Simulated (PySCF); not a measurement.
Calculation: PySCF with PBE-D3(BJ)/def2-TZVP // r2SCAN-D4/def2-SVP. Gas-phase values, no solvent. One relaxed conformer stands for a flexible species; it need not be the lowest. 

Reference species: [Sc(H2O)6]3+ (charge +3, multiplicity 1).

The LUMO is -16.13 eV and the mean distance from the central atom to its bonded neighbours is 2.130 Å.

Changed species: [Rh(H2O)6]3+ (M = Rh, multiplicity 1; the reference has M = Sc, multiplicity 1).

Problem. Give the shifts of the LUMO and mean distance from the central atom to its bonded neighbours.

Solution. the LUMO drops by 1.68 eV, to -17.81 eV; the mean distance from the central atom to its bonded neighbours falls by 0.084 Å, to 2.046 Å.
